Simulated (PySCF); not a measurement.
## GaAt: energy against distance

Set-up: Ga def2-SVP, At def2-SVP with ECP60; scalar-relativistic core potentials (PySCF 2.14). Energies in eV from Ga + At in their ground configurations at the same level. State: ¹Σ⁺ (singlet), closed shell.

All columns are PBE0. A positive dipole means Ga(−)At(+).

```
R (Å)  E (eV)  μ (D)  Mulliken charge on Ga (basis-dependent)  HOMO (eV)  LUMO (eV)  Mayer bond order  ⟨S²⟩
2.309  -2.743   0.13                                     0.08      -6.38      -1.46              1.36  0.00
2.417  -3.197  -0.57                                     0.16      -6.55      -1.59              1.29  0.00
2.524  -3.441  -1.27                                     0.22      -6.69      -1.73              1.23  0.00
2.604  -3.524  -1.79                                     0.26      -6.77      -1.83              1.18  0.00
2.685  -3.546  -2.31                                     0.29      -6.83      -1.93              1.14  0.00
2.766  -3.520  -2.83                                     0.32      -6.86      -2.03              1.11  0.00
2.873  -3.433  -3.50                                     0.36      -6.74      -2.16              1.07  0.00
3.007  -3.268  -4.32                                     0.39      -6.52      -2.33              1.03  0.00
3.168  -3.023  -5.26                                     0.42      -6.28      -2.51              0.98  0.00
3.383  -2.666  -6.45                                     0.45      -6.01      -2.75              0.94  0.00
```

A fit through these points gives, at Re = 2.678 Å, μ = -2.27 D and dμ/dR = -6.44 D/Å; the reduced mass is 51.89 u.

Problem. How strong is the fundamental in the double-harmonic approximation, I = 42.26·(dμ/dR)²/μred km/mol?

Solution. I = 42.26·(-6.44)²/51.89 = 33.8 km/mol at PBE0.

These are scalar-relativistic numbers at best; spin–orbit coupling would shift them, the dissociation energy most.
